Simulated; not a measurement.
Results of a calculation; reference values are marked as such.
Os III, 74 electrons, occupied as [Xe] 4f14 5d5 6d1 (not the ground configuration). Code: a radial shooting solver on a logarithmic mesh with Libxc functionals. Model: Dirac Kohn-Sham, PBE, spin-unpolarised, spherical densities, finite nucleus; open shells fill j = l - 1/2 first; Fermi nuclear charge, rms radius 5.4126 fm.

Radial electron density D(r) = 4 pi r^2 rho(r):

```
   r/bohr * D(r) (the largest magnitude, 138, reaches the edge; | marks zero)
 0.002767 |              *
  0.00381 |                    *
 0.005247 |                            *
 0.007226 |                                    *
 0.009951 |                                          *
   0.0137 |                                          *
  0.01887 |                                       *
  0.02599 |                                      *
  0.03551 |                                             *
  0.04889 |                                                      *
  0.06733 |                                                    *
  0.09273 |                                           *
   0.1277 |                                                *
   0.1759 |                                                *
   0.2422 |                              *
   0.3335 |                             *
   0.4556 |                              *
   0.6275 |                *
   0.8641 |        *
     1.19 |     *
    1.639 | *
    2.257 |*
    3.108 *
     4.28 *
    5.847 *
    8.052 *
    11.09 *
```

D(r) has 4 maxima, at r = 0.0121, 0.0547, 0.151, 0.401 bohr, and minima at 0.0236, 0.0981, 0.282 bohr, inside which lie 2.03, 11.10, 29.89 electrons.

Run time: the calculation behind this needed 0.24 s on one thread (processor not recorded).
